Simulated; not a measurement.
Cost and result for the atomization energy of C₂H₂BF (`C#CBF`) (6 atoms, 5 bonds).

```xyz
6

C     0.482    1.475   -0.396
C     0.130    0.364   -0.085
B    -0.362   -1.034    0.253
F     0.193   -1.697    1.251
H     0.799    2.456   -0.665
H    -1.242   -1.564   -0.357
```

Total charge 0; spin multiplicity 1. All single points use the PBE0-D4/def2-TZVP geometry. Program: an electronic-structure code. All runs use 2 threads of a server CPU on a shared host. Times are those of one run each, without the atoms' runs, and a repeat can differ threefold. Electronic energies, without spin–orbit coupling; frozen cores. CCSD(T)/CBS adds CCSD(T) − MP2 in def2-TZVPP to the MP2 limit, and its time is that of the two runs behind it. T1 = 0.015. HSE06 is the plane-wave form, built on full-range PBE exchange.

CCSD(T)/CBS is a level of theory with its own doubt, some kJ/mol a heavy atom from the limit and from the frozen cores, so smaller differences don't rank the functionals.

```
                           level  functions  wall time  atomization (kcal/mol)  difference from CCSD(T)/CBS  per bond
            revPBE-D4/def2-TZVPP        152      1.1 s                   648.7                          4.4       0.9
                CCSD(T)/def2-SVP         66      1.1 s                   621.2                        -23.1      -4.6
 PBE-D4/def2-TZVPP (with forces)        152      1.2 s                   668.4                         24.1       4.8
              PBE0-D4/def2-TZVPP        152      1.3 s                   650.9                          6.6       1.3
             BHLYP-D4/def2-TZVPP        152      1.3 s                   624.5                        -19.8      -4.0
             HSE06-D4/def2-TZVPP        152      1.4 s                   651.6                          7.3       1.4
         CAM-B3LYP-D4/def2-TZVPP        152      1.6 s                   650.5                          6.2       1.2
               B2PLYP/def2-TZVPP        152      2.2 s                   645.9                          1.6       0.3
              ωB97X-V/def2-TZVPP        152      3.1 s                   643.9                         -0.4      -0.1
ωB97M-V/def2-TZVPP (with forces)        152      4.1 s                   648.9                          4.6       0.9
                  MP2/def2-QZVPP        288      6.5 s                   662.4                         18.1       3.6
              CCSD(T)/def2-TZVPP        152       14 s                   629.2                        -15.1      -3.0
               CCSD(T)/CBS(def2)          –       20 s                   644.3                          0.0       0.0
```

From r2SCAN to r2SCAN0 (25 % exact exchange), in def2-TZVPP and without D4, the atomization energy moves by −14.5 kcal/mol: exact exchange takes away binding that semilocal exchange gives to molecules. The D4 term adds +2.9 kcal/mol with B3LYP and +1.5 kcal/mol with PBE0; it sums over pairs of atoms, weighted by their polarisabilities, and B3LYP, whose exchange is more repulsive, gets the larger term. Leaving LDA and LC-ωPBE aside and taking each functional with its dispersion term where it has one, the values spread over 43.9 kcal/mol, from BHLYP-D4 to PBE-D4. LDA lies +76.8 kcal/mol from PBE without D4, its usual overbinding.

B3LYP here is the variant with VWN-RPA as its local correlation; programs differ in this.

Wall times of runs on species here (6 atoms): PBE0-D4/def2-SVP single point, 0.55 s; BHLYP-D4/def2-TZVPP single point, 1.3 s; CAM-B3LYP-D4/def2-TZVPP single point, 1.6 s; wB97X-V/def2-TZVPP single point, 3.1 s; MP2/def2-QZVPP single point, 6.5 s; PBE0-D4/def2-TZVP vibrational analysis, 37 s. They ran on 2 threads (processor not recorded). The program was a development build.
